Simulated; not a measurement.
`C[CH2][Al]([F])[Br]` + `CN(C)[Si]N` → `C[CH2][Al]([NH2])[F]` + `CN(C)[Si]Br`  (redistribution)

Computed with an electronic-structure code on PBE0-D4/def2-TZVP structures; ΔE is electronic, products minus reactants. CBS: MP2 limit from def2 TZ/QZ plus the TZ coupled-cluster correction, frozen cores. For Br outer-core shells are correlated without core-valence functions, which leaves a few kJ/mol of doubt a bond. Scalar relativity is left out up to krypton. One conformer a species, not always the lowest.

`C[CH2][Al]([F])[Br]`:

```xyz
10

C     0.727    0.946   -0.587
C    -0.510    0.056   -0.495
Al   -0.564   -1.171    1.005
F    -1.841   -2.189    1.216
Br    1.074   -1.299    2.541
H     0.681    1.607   -1.457
H     0.839    1.577    0.298
H     1.644    0.357   -0.671
H    -1.424    0.662   -0.446
H    -0.626   -0.546   -1.405
```

`CN(C)[Si]N`:

Z-matrix (Å, degrees):
```
C
N 1 1.440
H 1 1.098 2 110.7
H 1 1.098 2 111.7 3 119.6
H 1 1.090 2 111.6 3 -119.3
C 2 1.445 1 112.4 3 -52.6
Si 2 1.725 1 130.1 3 128.5
H 6 1.098 2 111.5 1 -60.7
H 6 1.093 2 110.0 1 179.5
H 6 1.098 2 111.3 1 59.6
N 7 1.718 2 102.8 1 2.9
H 11 1.007 7 118.5 2 -178.1
H 11 1.008 7 129.8 2 4.5
```

`C[CH2][Al]([NH2])[F]`:

```xyz
12

C    -1.161    0.374   -1.065
C    -0.360    1.109    0.011
Al    0.935    0.012    0.964
N     1.179   -1.700    0.629
F     1.876    0.672    2.156
H    -1.873    1.035   -1.569
H    -1.736   -0.456   -0.646
H    -0.511   -0.046   -1.838
H    -1.036    1.556    0.749
H     0.173    1.961   -0.427
H     1.839   -2.294    1.104
H     0.674   -2.223   -0.067
```

`CN(C)[Si]Br`:

Z-matrix (Å, degrees):
```
C
N 1 1.445
H 1 1.096 2 110.4
H 1 1.088 2 110.6 3 120.5
H 1 1.096 2 110.4 3 -119.0
C 2 1.452 1 112.4 3 59.4
Si 2 1.710 1 132.3 3 -120.6
H 6 1.094 2 110.3 1 180.0
H 6 1.096 2 110.9 1 60.1
H 6 1.096 2 110.9 1 -60.1
Br 7 2.286 2 102.2 1 -0.0
```

```csv
species,CCSD(T)/CBS(def2) energy (Eh)
`C[CH2][Al]([F])[Br]`,-2994.40172
`CN(C)[Si]N`,-479.42289
`C[CH2][Al]([NH2])[F]`,-476.96291
`CN(C)[Si]Br`,-2996.85389
```

Work out ΔE.

ΔE = (-476.96291) + (-2996.85389) − (-2994.40172) − (-479.42289) = 0.00781 Eh = +4.9 kcal/mol.

Largest T1 diagnostic among the species: 0.013.

In def2-TZVPP, CCSD(T) changes the Hartree–Fock value by −2.7 kcal/mol (the triples alone add −0.5 kcal/mol) and MP2 changes it by −2.9 kcal/mol. From PBE to PBE0 (25 % exact exchange), in def2-TZVPP and without D4, ΔE moves by +1.3 kcal/mol.

Wall times of runs on species here (10 to 13 atoms): PBE0-D4/def2-TZVPP single point (4 runs), 2.3 to 4 s each; PBE0-D4/def2-TZVP relaxation (4 runs), 17 to 41 s each; PBE0-D4/def2-TZVP vibrational analysis (4 runs), 2.1 to 3.4 min each; CCSD(T)/def2-TZVPP single point (4 runs), 2.2 to 4.5 min each. They ran on 4 threads of Arm Neoverse V1 or Arm Neoverse V2. The hosts were shared, so the times are rough. The program was a development build.
